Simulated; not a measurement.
Reactions of H$_{7}$NOSiSn (`[NH2][SnH2][SiH2]O`).

Gas-phase electronic energies from the program, PBE0-D4/def2-TZVP geometries. CBS: MP2 limit from def2 TZ/QZ plus the TZ coupled-cluster correction, frozen cores. This one scheme is used for every species. def2 core potentials past Kr. For Sn outer-core shells are correlated without core-valence functions, which leaves a few kJ/mol of doubt a bond. One conformer a species, not always the lowest.

Order these by ΔE at CCSD(T)/CBS, lowest first. (Estimate.)
A. `[NH2][SnH2][SiH2]O` + `C=C(F)F` → `[NH2][SnH2][F]` + `C=C(F)[SiH2]O`
B. `[NH2][SnH2][SiH2]O` + `[CH3][Al]([OH])[F]` → `[CH3][Al]([OH])[SiH2]O` + `[NH2][SnH2][F]`
C. `[NH2][SnH2][SiH2]O` + `[SiH3]O[SiH3]` → `O[SiH2][SiH2]O[SiH3]` + `[NH2][SnH3]`
D. `[NH2][SnH2][SiH2]O` + `BN[SiH3]` → `[BH2][SnH2][NH2]` + `O[SiH2]N[SiH3]`
E. `[NH2][SnH2][SiH2]O` + `O[Si](F)(F)CCl` → `O[SiH2]C[Si](O)(F)F` + `[NH2][SnH2][Cl]`
F. `[NH2][SnH2][SiH2]O` + `C[SiH2]S[SiH3]` → `[CH3][SnH2][SiH2]O` + `N[SiH2]S[SiH3]`
G. `[NH2][SnH2][SiH2]O` + `C=C` → `[NH2][SnH3]` + `C=C[SiH2]O`
H. `[NH2][SnH2][SiH2]O` + `OCF` → `O[SiH2]OCF` + `[NH2][SnH3]`

E (-1.89 eV), A (-1.09 eV), H (-0.76 eV), F (-0.33 eV), G (+0.29 eV), C (+0.49 eV), D (+1.07 eV), B (+1.70 eV).

Largest T1 diagnostic: 0.013, for `[NH2][SnH2][F]`.

Wall-clock times of runs on species here: PBE0-D4/def2-TZVP vibrational analysis (12 runs), 12 s to 4 min each. They ran on 2 to 4 threads of various AMD EPYC and Arm Neoverse processors (where recorded). Some shared hosts; development build.
